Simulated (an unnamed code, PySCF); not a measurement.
Molecule: BiBr, charge 0, multiplicity 3. 
Geometry from a B3LYP-D3(BJ)/def2-TZVP (unnamed code) optimisation:
SMILES: [Br][Bi]
```xyz
2

Bi     0.0000     0.0000    -0.7739
Br     0.0000     0.0000     1.8353
```
Charge 0, spin multiplicity 3.

Total electronic energies in hartree. Conventions: valence correlation only, UHF/UKS for unpaired electrons, spin-orbit terms neglected. The frozen core is the preceding noble-gas configuration, with the filled d and f shells of earlier blocks. In def2 rows, elements after Kr have scalar-relativistic effective core potentials. CBS marks a two-point X^-3 extrapolation of the correlation energy; Hartree-Fock from the larger set.

| level | program | energy (Eh) |
|---|---|---|
| HF/def2-TZVPPD | unnamed code | -2786.04197 |
| HF/def2-QZVPPD | unnamed code | -2786.09231 |
| TPSSh/def2-TZVPD | PySCF | -2788.67455 |
| HSE06/def2-TZVPD | unnamed code | -2788.53528 |
| RI-MP2/def2-QZVPPD | unnamed code | -2786.34339 |
| RI-MP2/CBS(def2-TZVPPD,def2-QZVPPD) | unnamed code | -2786.3614 |
| CCSD/def2-QZVPPD | unnamed code | -2786.36452 |
| CCSD(T)/CBS(def2-TZVPP,def2-QZVPP) | unnamed code | -2786.3950 |
| CCSD(T)/CBS(def2-TZVPPD,def2-QZVPPD) | unnamed code | -2786.3951 |

Totals of different functionals don't rank their quality; only differences between species are comparable.
